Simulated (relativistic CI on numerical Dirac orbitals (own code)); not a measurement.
One change at a time: Cf57+

Base calculation: Dirac-Coulomb-Breit CI, KLI orbitals optimised for each configuration, model QED (radiative potential, 1s self-energy scaled to tabulated hydrogen-like ionisation energies), unscaled Slater integrals.

Configurations in the expansion (outside the closed core [Ar] 3d10): 4s²4p⁶4d⁵, 4s²4p⁶4d⁴4f, 4s²4p⁵4d⁶, 4s²4p⁵4d⁵4f, 4s4p⁶4d⁶, 4s4p⁶4d⁵4f, 4s²4p⁶4d⁴5s, 4s²4p⁶4d³4f5s, 4s²4p⁶4d⁴5p, 4s²4p⁶4d⁴5d, 4s²4p⁵4d⁵5s, 4s²4p⁶4d⁴5f, 4p⁶4d⁶4f, 4s²4p⁶4d³5s5p, 4s4p⁶4d⁴4f5s, 4s²4p⁶4d⁴5g, 4s²4p⁶4d⁴6s, 4p⁶4d⁷, 4p⁵4d⁸, 4p⁵4d⁷4f, 4s²4p⁶4d³5s², 4s²4p⁶4d²4f5s², 4s²4p⁵4d³4f5s², 4s4p⁶4d³4f5s². Double excitations out of closed p, d and f shells are left out; levels of such configurations are missing from the list, as are those of other unlisted configurations, and high levels can miss mixing partners. These lack a partner that the ground configuration has and come out too high: 4s²4p⁵4d⁵5s.

Variants: (1) valence Slater integrals scaled by 0.9; (2) only the first 3 configurations. Shifts of the energy above 4s²4p⁶4d⁵ ²D5/2, in cm⁻¹, for the lowest level and the first level of each name with at least 55 % of one term (blank where a level changes its place among those of its configuration and J or its character, or is not in the variant):

```json
{"Level": "4s²4p⁶4d⁵ ²D5/2", "Base": "0", "Δ(1)": "0", "Δ(2)": "0"}
{"Level": "4s²4p⁶4d⁵ ²D3/2", "Base": "803003", "Δ(1)": "-15474", "Δ(2)": "-4033"}
{"Level": "4s²4p⁶4d⁵ ⁴G9/2", "Base": "1249151", "Δ(1)": "+3183", "Δ(2)": "+5196"}
{"Level": "4s²4p⁶4d⁵ ²I13/2", "Base": "1266407", "Δ(1)": "+1253", "Δ(2)": "+7869"}
{"Level": "4s²4p⁶4d⁵ ⁴D1/2", "Base": "1273944", "Δ(1)": "+1109", "Δ(2)": "+2560"}
{"Level": "4s²4p⁶4d⁵ ²G7/2", "Base": "1325810", "Δ(1)": "-4385", "Δ(2)": "+4870"}
{"Level": "4s²4p⁶4d⁵ ⁴F5/2", "Base": "1338985", "Δ(1)": "-5885", "Δ(2)": "-1371"}
{"Level": "4s²4p⁶4d⁵ ²P3/2", "Base": "1486404", "Δ(1)": "-20438", "Δ(2)": "+1436"}
```

At this charge energies of transitions that change n are usually good to better than 1 %, and those within a shell (Δn = 0) to a few per cent.

Ionisation energy from the two ground configurations alone: base 3581.25 eV. The NIST ASD value (theoretical) is 3581 eV.

LS names give the leading component of a level, which can be under half, so a name can repeat, a term be missing and a line seem to break the LS rules.

Time and hardware: 3 timed runs behind this needed 0.72 to 17 s of wall time each, on one thread of Intel Xeon Platinum 8375C (Ice Lake). The hosts were shared with other jobs.
